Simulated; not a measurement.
Reactions of `[OH][SbH][SiH3]`.

Program: an electronic-structure code. Geometries: PBE0-D4/def2-TZVP. ΔE: electronic, gas phase. CBS: MP2 limit from def2 TZ/QZ plus the TZ coupled-cluster correction, frozen cores. This one scheme is used for every species. Functionals use def2-TZVPP. Elements past krypton have def2 core potentials. For Br, Sb, Sn outer-core shells are correlated without core-valence functions, which leaves a few kJ/mol of doubt a bond. Scalar relativity is left out up to krypton. Each species was taken in one conformer, which may not be the lowest.

| reaction | B2PLYP (kcal/mol) | PBE-D4 (kcal/mol) | CCSD(T)/CBS(def2) (kcal/mol) |
| --- | --- | --- | --- |
| `[OH][SbH][SiH3]` + `CC` → `C[CH2][SbH][OH]` + SiH₄ | 10.9 | 12.9 | 10.0 |
| `[OH][SbH][SiH3]` + `[OH][Al]([Cl])[Cl]` → `[SiH3][O][Al]([Cl])[Cl]` + `[OH][SbH2]` | -19.7 | -12.9 | -18.1 |
| `[OH][SbH][SiH3]` + `NC(N)O` → `NC(O)N[SiH3]` + `[OH][SbH2]` | -4.4 | -0.8 | -3.5 |
| `[OH][SbH][SiH3]` + `[SiH3][AlH][SH]` → `[SiH3][AlH][S][SiH3]` + `[OH][SbH2]` | -6.9 | -6.1 | -7.4 |
| `[OH][SbH][SiH3]` + `N[SiH]([SiH3])Br` → `[OH][SbH][Br]` + `N[SiH]([SiH3])[SiH3]` | 8.8 | 6.7 | 9.4 |
| `[OH][SbH][SiH3]` + CH₃OH → `C[O][SbH][SiH3]` + H₂O | 0.0 | -0.4 | -1.2 |
| `[OH][SbH][SiH3]` + `CB(O)S` → `CB(S)O[SiH3]` + `[OH][SbH2]` | -14.0 | -8.4 | -12.8 |
| `[OH][SbH][SiH3]` + `OB(O)O[SiH3]` → `OB(O[SiH3])O[SiH3]` + `[OH][SbH2]` | -11.6 | -6.7 | -10.6 |
| `[OH][SbH][SiH3]` + `[OH][Sn]([F])([F])[F]` → `[F][Sn]([F])([F])[O][SiH3]` + `[OH][SbH2]` | -16.8 | -10.1 | -16.0 |

Largest T1 diagnostic: 0.015, for `[OH][Sn]([F])([F])[F]`.

Wall-clock times of runs on species here (3 to 13 atoms): PBE-D4/def2-TZVPP single point (23 runs), 0.25 to 3.7 s each on 2 to 8 threads, plus one NVIDIA H100 GPU for one of the runs; PBE0-D4/def2-TZVP vibrational analysis (21 runs), 0.8 s to 3.2 min each on 2 to 8 threads, plus one NVIDIA H100 GPU for one of the runs. They ran on various AMD EPYC, Arm Neoverse and Intel Xeon processors (where recorded). Some hosts and some GPUs were shared with other jobs. The program was a development build.
